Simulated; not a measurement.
The numbers below are computed, except where a source is named.
Species: Tm42+. Configuration: [Ar] 3d8.5 4d0.5 (fractional occupations, a model configuration).

Code: a radial shooting solver on a logarithmic mesh with Libxc functionals. Model: scalar-relativistic Kohn-Sham, OLYP, spin-polarised, spherical densities, finite nucleus; open shells are filled with parallel spins first (spin-orbit coupling, left out, can overturn this in heavy ions); Fermi nuclear charge, rms radius 5.2256 fm.

Energy parts (eV):
part                      energy
total                 -335545.03
kinetic                367106.90
electron-nucleus      -760716.15
Hartree                 63823.69
exchange-correlation    -5759.46

Orbitals (lengths in bohr, moments of r in powers of bohr; r(90%) holds 90 % of the orbital's charge):
| orbital | occ. | eigenvalue (eV) | <1/r> | r(90%) | <r> |
|---|---|---|---|---|---|
| 1s up | 1 | -61386.43 | 79.06 | 0.0363 | 0.02001 |
| 1s down | 1 | -61386.32 | 79.06 | 0.0363 | 0.02001 |
| 2s up | 1 | -12078.21 | 18.47 | 0.131 | 0.08465 |
| 2s down | 1 | -12071.27 | 18.48 | 0.131 | 0.08462 |
| 2p up | 3 | -10916.41 | 17.01 | 0.122 | 0.07516 |
| 2p down | 3 | -10910.96 | 17.02 | 0.122 | 0.07512 |
| 3s up | 1 | -4176.913 | 7.020 | 0.314 | 0.2150 |
| 3s down | 1 | -4169.572 | 7.015 | 0.314 | 0.2151 |
| 3p up | 3 | -3823.808 | 6.572 | 0.317 | 0.2128 |
| 3p down | 3 | -3816.299 | 6.566 | 0.317 | 0.2129 |
| 3d up | 5 | -3412.872 | 6.237 | 0.294 | 0.1910 |
| 3d down | 3.5 | -3403.502 | 6.232 | 0.294 | 0.1912 |
| 4s up | 0 | -2057.201 | 3.489 | 0.599 | 0.4244 |
| 4s down | 0 | -2058.144 | 3.469 | 0.600 | 0.4259 |
| 4p up | 0 | -1920.966 | 3.303 | 0.615 | 0.4321 |
| 4p down | 0 | -1922.210 | 3.285 | 0.617 | 0.4336 |
| 4d up | 0.5 | -1759.948 | 3.134 | 0.616 | 0.4242 |
| 4d down | 0 | -1760.299 | 3.117 | 0.618 | 0.4262 |

The highest occupied level is 4d up at -1759.9 eV. The configuration is held as typed, so some empty levels lie below it. The density falls to 0.001 e/bohr^3 at r = 0.94 bohr. Summed over all electrons, <r^2> = 0.9426 bohr^2, which gives a Langevin (diamagnetic) susceptibility term of -0.747 x 10^-6 cm^3/mol. The spin density at the nucleus is -30.74 e/bohr^3 (1s -3.65, 2s -50.42, 3s 23.33).

The calculation behind this took 0.2 s of wall time on one thread (processor not recorded).
